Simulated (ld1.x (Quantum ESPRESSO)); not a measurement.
# Pseudopotential generation for manganese (Mn): ultrasoft, PBE, scalar-relativistic.

* Element: Mn (Z = 25)
* Generator: ld1.x (Quantum ESPRESSO) 7.5
* Type: ultrasoft
* Functional: PBE
* Relativity: scalar-relativistic
* Frozen core: [Ar]
* Valence charge: 7
* Reference configuration: 3d5 4s2 4p0
* Partial waves: 4s (bound): rcut 1.40, rcutus 1.85 bohr; 4s channel at 1.2 Ry: rcut 1.40, rcutus 1.85 bohr; 4p (bound, empty): rcut 2.10, rcutus 2.40 bohr; 4p channel at 0.6 Ry: rcut 2.10, rcutus 2.40 bohr; 3d (bound): rcut 0.85, rcutus 1.05 bohr; 3d channel at 2.85 Ry: rcut 0.85, rcutus 1.05 bohr
* Local potential: all-electron potential smoothed inside 2.10 bohr (lloc = -1)
* Core correction: none
* Augmentation charge: built from norm-conserving waves at rcut, not smoothed further

Problem. Does the generator finish with these settings?

Solution. No. ld1.x (Quantum ESPRESSO) 7.5 stopped with "run_pseudo: Errors in PS-KS equation": the pseudo-atom solver did not find the valence states with the expected number of nodes, which is the usual sign of a ghost state. Before that it printed "Warning: n=1, l=0 expected 0 nodes, found 1".

Run time: the run behind this lasted 0.73 s of wall time on one thread (processor not recorded).
